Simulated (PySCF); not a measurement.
Precursor series Nb Cl-CH3. Gas-phase values, no solvent. One relaxed conformer stands for each flexible species; it need not be the lowest.

Computed with PySCF 2.14.0 with TPSSh-D3(BJ)/def2-TZVP // BP86-D3(BJ)/def2-SVP. 

```tsv
species	HOMO (eV)	charge on the central atom (Mulliken) (e)	HOMO–LUMO gap (eV)
0 of 5 Cl replaced by CH3	-8.51	1.26	…
1 of 5 Cl replaced by CH3 ([Nb(Cl)4(CH3)])	-8.17	1.09	3.83
2 of 5 Cl replaced by CH3 ([Nb(Cl)3(CH3)2])	-7.43	1.10	…
3 of 5 Cl replaced by CH3 ([Nb(Cl)2(CH3)3])	-7.28	1.05	3.87
4 of 5 Cl replaced by CH3 ([Nb(Cl)(CH3)4])	-6.95	…	4.01
```

Q: Complete the blanks.

A: 
- 0 of 5 Cl replaced by CH3, HOMO–LUMO gap (eV): 3.69
- 2 of 5 Cl replaced by CH3 ([Nb(Cl)3(CH3)2]), HOMO–LUMO gap (eV): 3.53
- 4 of 5 Cl replaced by CH3 ([Nb(Cl)(CH3)4]), charge on the central atom (Mulliken) (e): 1.04
